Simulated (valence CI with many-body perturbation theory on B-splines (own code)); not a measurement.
## Fr³⁸⁺: calculated level list

Method: configuration interaction combined with many-body perturbation theory (CI+MBPT): three valence electrons over a frozen Dirac-Fock core [Kr] 4d10, a basis of 8 s, 8 p, 9 d, 9 f, 6 g, 3 h, 2 i functions for each j, with the one-electron correlation potential Σ1 (screened to all orders), the two-electron term Σ2, the three-electron term Σ3, Breit, model QED; selected single and double excitations, second order for the rest (own B-spline code, finite nucleus).

The last digits are not significant, and no measured levels were compared; by estimate large intervals hold to a few tenths of a per cent, small ones and those within an open d or f shell to about a per cent. Core correlation moves these levels by up to 7400 cm⁻¹, and in measured spectra 5 to 20 % of such shifts remained as error; rates that hang on mixing are uncertain with them. The list stops below the first excitations out of the core. Only levels of the ground parity were solved; by the run's estimate the other parity begins above the list, which can be wrong where configurations are misplaced.

Levels 1 to 41 of 41, with energies above the lowest level, (4f5/2^3) J=9/2. "Leading %" is the weight of the configuration and term that name the level; weights of strongly mixed levels are sums over their largest components and can fall short. In the jj column 3d3/2^4 stands for four electrons in 3d with j = 3/2.

```
No.  Configuration  Term     J  E (cm⁻¹)  Leading %  Second component             Leading jj
  1            4f3   4I°   9/2         0         68      27 % 4f3 2H°         4f5/2^3 (94 %)
  2            4f3   4F°   3/2     51044         42      39 % 4f3 2D°         4f5/2^3 (94 %)
  3            4f3   4I°  11/2     70184         90       9 % 4f3 2H°   4f5/2^2 4f7/2 (98 %)
  4            4f3   4G°   5/2     81220         48      26 % 4f3 2F°         4f5/2^3 (88 %)
  5            4f3   2G°   9/2     99667         35      24 % 4f3 4I°   4f5/2^2 4f7/2 (93 %)
  6            4f3   4I°  13/2    109940         59      35 % 4f3 2K°   4f5/2^2 4f7/2 (77 %)
  7            4f3   4F°   5/2    116890         64      20 % 4f3 4G°   4f5/2^2 4f7/2 (96 %)
  8            4f3   4S°   3/2    118460         43      27 % 4f3 4F°   4f5/2^2 4f7/2 (96 %)
  9            4f3   2G°   7/2    119760         52      30 % 4f3 4F°   4f5/2^2 4f7/2 (98 %)
 10            4f3   2K°  15/2    135670         44      30 % 4f3 4I°   4f5/2^2 4f7/2 (79 %)
 11            4f3   4G°   7/2    139810         65      23 % 4f3 4F°   4f5/2^2 4f7/2 (92 %)
 12            4f3   4D°   1/2    158750         56      44 % 4f3 2P°   4f5/2^2 4f7/2 (98 %)
 13            4f3   2H°  11/2    159040         42      34 % 4f3 2I°   4f5/2^2 4f7/2 (86 %)
 14            4f3   4D°   3/2    159770         43      33 % 4f3 2D°   4f5/2^2 4f7/2 (87 %)
 15            4f3   4D°   5/2    161310         40      35 % 4f3 2D°   4f5/2^2 4f7/2 (93 %)
 16            4f3   4F°   9/2    167230         33      26 % 4f3 2H°   4f5/2^2 4f7/2 (61 %)
 17            4f3   2K°  13/2    169250         54      41 % 4f3 4I°   4f5/2 4f7/2^2 (80 %)
 18            4f3   2H°   9/2    191950         37      37 % 4f3 4G°   4f5/2 4f7/2^2 (88 %)
 19            4f3   2L°  15/2    195910         51      49 % 4f3 4I°   4f5/2 4f7/2^2 (62 %)
 20            4f3   4F°   7/2    196610         44      44 % 4f3 2G°   4f5/2 4f7/2^2 (97 %)
 21            4f3   2H°  11/2    200860         74      14 % 4f3 2I°   4f5/2 4f7/2^2 (80 %)
 22            4f3   2D°   3/2    207400         34      31 % 4f3 4S°   4f5/2 4f7/2^2 (91 %)
 23            4f3   2D°   5/2    220950         73      17 % 4f3 4F°   4f5/2 4f7/2^2 (95 %)
 24            4f3   2H°   9/2    228240         54      22 % 4f3 4G°   4f5/2 4f7/2^2 (80 %)
 25            4f3   4G°  11/2    232510         47      34 % 4f3 2I°   4f5/2 4f7/2^2 (92 %)
 26            4f3   4D°   7/2    232600         79      12 % 4f3 2F°   4f5/2 4f7/2^2 (54 %)
 27            4f3   2P°   1/2    234920         56      44 % 4f3 4D°   4f5/2 4f7/2^2 (98 %)
 28            4f3   2I°  13/2    242000         89      10 % 4f3 2K°   4f5/2 4f7/2^2 (98 %)
 29            4f3   2L°  17/2    248200        100                    4f5/2 4f7/2^2 (100 %)
 30            4f3   2D°   3/2    248580         47      35 % 4f3 4D°   4f5/2 4f7/2^2 (93 %)
 31            4f3   2F°   5/2    260700         51      32 % 4f3 4D°   4f5/2 4f7/2^2 (96 %)
 32            4f3   2K°  15/2    273020         56      23 % 4f3 2L°         4f7/2^3 (80 %)
 33            4f3   2G°   9/2    276720         64      17 % 4f3 4F°         4f7/2^3 (70 %)
 34            4f3   2G°   7/2    296980         46      46 % 4f3 2F°   4f5/2^2 4f7/2 (49 %)
 35            4f3   2F°   7/2    302980         56      32 % 4f3 2G°   4f5/2 4f7/2^2 (83 %)
 36            4f3   2G°   9/2    308500         72      23 % 4f3 2H°   4f5/2 4f7/2^2 (67 %)
 37            4f3   2D°   3/2    309430         48      35 % 4f3 2P°         4f7/2^3 (95 %)
 38            4f3   2H°  11/2    310700         56      25 % 4f3 4G°         4f7/2^3 (88 %)
 39            4f3   2D°   5/2    329790         59      23 % 4f3 2F°         4f7/2^3 (68 %)
 40            4f3   2F°   5/2    411130         94                     4f5/2 4f7/2^2 (70 %)
 41            4f3   2F°   7/2    412720         73      19 % 4f3 2G°         4f7/2^3 (74 %)
```

Where two levels of one J and parity lie close, their mixing, g and order are uncertain.

The ionisation energy to 4f2 3H_4 of the next ion comes out as 1654.7 eV (NIST: 1670 ± 90 eV (theoretical)). All 41 levels together are meant to be complete up to 1777300 cm⁻¹.

The run behind this took 1.8 min on one thread of Arm Neoverse V1. The host was shared with other jobs, which can slow a run.
